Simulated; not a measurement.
Reactions of `N=C=C[SiH2][GeH3]`.

Gas-phase electronic energies from the program, PBE0-D4/def2-TZVP geometries. CBS: MP2 limit from def2 TZ/QZ plus the TZ coupled-cluster correction, frozen cores. This one scheme is used for every species. For Ge outer-core shells are correlated without core-valence functions, which leaves a few kJ/mol of doubt a bond. Scalar relativity is left out up to krypton. One conformer a species, not always the lowest.

(1) Order these by ΔE at CCSD(T)/CBS, lowest first. (An estimate is asked.)
A. `N=C=C[SiH2][GeH3]` + H₂S → `S[SiH2][GeH3]` + `C=C=N`
B. `N=C=C[SiH2][GeH3]` + `BO` → `BO[SiH2][GeH3]` + `C=C=N`
C. `N=C=C[SiH2][GeH3]` + HCl → `Cl[SiH2][GeH3]` + `C=C=N`
D. `N=C=C[SiH2][GeH3]` + `N[SiH](F)Cl` → `F[SiH](Cl)[NH][GeH3]` + `N=C=C[SiH3]`
E. `N=C=C[SiH2][GeH3]` → `N=C=C[SiH3]` + `[GeH2]`
F. `N=C=C[SiH2][GeH3]` + `O[SiH2][SiH3]` → `O[SiH2][SiH2][GeH3]` + `N=C=C[SiH3]`

Largest T1 diagnostic: 0.015, for `C=C=N`.

Answers

(1) C (-68.0 kJ/mol), B (-54.1 kJ/mol), A (-33.1 kJ/mol), F (-8.6 kJ/mol), D (+6.1 kJ/mol), E (+187.3 kJ/mol).

Wall times of runs on species here (2 to 12 atoms): PBE0-D4/def2-TZVP relaxation (14 runs), 0.6 to 86 s each; PBE0-D4/def2-TZVP vibrational analysis (10 runs), 1.5 s to 4.4 min each. They ran on 2 to 4 threads of various AMD EPYC and Arm Neoverse processors (where recorded). Some hosts were shared with other jobs. The program was a development build.
